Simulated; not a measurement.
The numbers below are computed, except where a source is named.
Excited configurations of neutral polonium: one electron is placed in a higher orbital outside [Hg] 6p3. The ground configuration is [Hg] 6p4. Code: a radial shooting solver on a logarithmic mesh with Libxc functionals. Model: scalar-relativistic Kohn-Sham, LDA (Slater exchange, Perdew-Wang correlation), spin-polarised, spherical densities, finite nucleus; open shells are filled with parallel spins first (spin-orbit coupling, left out, can overturn this in heavy ions); Fermi nuclear charge, rms radius 5.5628 fm. Excitation = E - E(ground); binding = E(ion) - E, where the ion is the core of charge +1; n* = 1/sqrt(2 binding) in atomic units, and the quantum defect is n - n*.

| outer orbital | excitation (eV) | binding (eV) | n* | quantum defect | eigenvalue (eV) | <r> (bohr) |
|---|---|---|---|---|---|---|
| 5f | 7.677 | 0.944 | 3.797 | 1.203 | -0.460 | 16.71 |
| 6d | 6.415 | 2.206 | 2.483 | 3.517 | -0.769 | 6.857 |
| 7s | 4.739 | 3.882 | 1.872 | 5.128 | -2.270 | 5.880 |
| 7p | 6.252 | 2.369 | 2.396 | 4.604 | -1.327 | 8.383 |
| 7d | 7.365 | 1.256 | 3.291 | 3.709 | -0.702 | 14.91 |
| 7f | 8.148 | 0.474 | 5.360 | 1.640 | -0.298 | 42.43 |

The Delta-SCF ionisation energy is 8.621 eV (NIST Atomic Spectra Database: 8.418 eV, measured). Self-interaction in the functional shifts the binding energies and quantum defects, so they are the method's values and not measured ones. Open shells are spherical and high-spin; term and fine-structure splittings are not resolved. Spin-orbit splitting is averaged out at the scalar-relativistic level.

Cost: 8 timed runs behind this needed 0.26 to 0.35 s of wall time each (median 0.29 s), on one thread (processor not recorded).
